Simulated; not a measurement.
C8H12Hf⁺, that is Hf(vinyl)4 with one electron fewer, relaxed as a doublet with UKS PBE0-D4/def2-SVP, starting from the PBE0-D4/def2-SVP geometry of the neutral singlet. Force threshold 0.02 eV/Å.

In the def2 sets Hf takes a core potential; there is no spin–orbit coupling. The relaxation made no stability test and no search for a lower SCF solution. No other spin state of charge 1 was run.

Start:

```xyz
21

Hf   -0.002    0.001    0.000
C     1.179    0.850   -1.643
C     0.252    0.931   -2.612
H     2.214    1.119   -1.884
H    -0.810    0.677   -2.425
H     0.439    1.248   -3.649
C    -1.479    1.514    0.587
C    -0.680    2.472    1.086
H    -2.565    1.652    0.649
H     0.424    2.390    1.046
H    -1.021    3.403    1.563
C     1.290   -0.515    1.696
C     2.204   -1.297    1.097
H     1.422   -0.273    2.758
H     2.119   -1.579    0.029
H     3.093   -1.726    1.583
C    -1.002   -1.844   -0.641
C    -1.769   -2.109    0.430
H    -1.094   -2.487   -1.524
H    -1.714   -1.497    1.352
H    -2.498   -2.929    0.504
```

**Question.** Estimate the energy that the relaxation releases and the steps that it takes.

**Answer.** 0.84 eV, in 63 steps; 8.7 min on 4 threads of Arm Neoverse V2 on a shared host. The force fell under the threshold at step 36, but the optimiser went on and released 0.035 eV more. No frequencies were taken in this run, so the end may be a saddle point.

**Question.** Does the start keep its bonding?

**Answer.** By distances, no bond broke or formed. The bond that changes most is Hf1–C3, from 2.78 to 2.44 Å (atoms count from 1).

**Question.** Predict the relaxed structure.

**Answer.** 
Cartesian coordinates in Å:
```
Hf -0.217 -0.085 -0.201
C 1.346 0.472 -1.586
C 0.349 0.611 -2.466
H 2.378 0.688 -1.874
H -0.732 0.386 -2.235
H 0.411 0.951 -3.508
C -1.405 1.617 0.369
C -0.456 2.185 1.130
H -2.436 1.984 0.396
H 0.609 1.865 1.078
H -0.600 3.010 1.842
C 1.203 -0.881 1.638
C 2.343 -0.487 1.082
H 0.860 -1.822 2.082
H 2.636 0.567 0.979
H 3.071 -1.221 0.694
C -1.415 -1.788 -0.711
C -1.938 -1.840 0.524
H -1.657 -2.556 -1.453
H -1.737 -1.049 1.292
H -2.614 -2.607 0.929
```
Bond lengths: 8 × C–Hf 2.14 to 2.89 Å; 4 × C–C 1.33 to 1.34 Å; 12 × C–H 1.09 to 1.13 Å.
